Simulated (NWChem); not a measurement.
Species: GaNH5F; SMILES of its parts N.[F][GaH2]

```xyz
8

Ga    -0.4349     0.2911     0.0000
H     -1.1390     0.3931     1.4118
H     -1.1390     0.3931    -1.4118
F      1.2577     0.9049     0.0000
N      0.3853    -1.7090     0.0000
H      1.3767    -1.4629     0.0000
H      0.1833    -2.2641    -0.8297
H      0.1833    -2.2641     0.8297
```
Atoms are numbered in this order, from 1.

All runs: NWChem. Pople sets run with spherical d functions. All runs use the structure optimised with B3LYP/6-31G* (spherical d). B3LYP is NWChem's, with the RPA form of VWN correlation. Vertical excitations in the gas phase; the lowest state need not have the same character in each row.

| level | lowest excitation, singlet (eV) | oscillator strength of that lowest state | lowest state with f > 0.02, singlet (eV) | oscillator strength of that bright state | orbital gap (eV) |
|---|---|---|---|---|---|
| PBE/6-31G*, TDA | 5.65 | 0.001 | 6.80 | 0.061 | 5.60 |
| B3LYP/6-31G*, TDA | 6.36 | 0.003 | 7.70 | 0.125 | 7.34 |
| LRC-wPBEh/6-31G*, TDA | ? | 0.005 | ? | ? | ? |
| LDA (Slater exchange, VWN5)/6-31G*, TDA | 5.61 | 0.001 | 6.85 | 0.068 | 5.54 |

Task: What belongs in the gaps?

Result: 
- LRC-wPBEh/6-31G*, TDA, lowest excitation, singlet (eV): 6.86
- LRC-wPBEh/6-31G*, TDA, lowest state with f > 0.02, singlet (eV): 8.33
- LRC-wPBEh/6-31G*, TDA, oscillator strength of that bright state: 0.141
- LRC-wPBEh/6-31G*, TDA, orbital gap (eV): 11.33
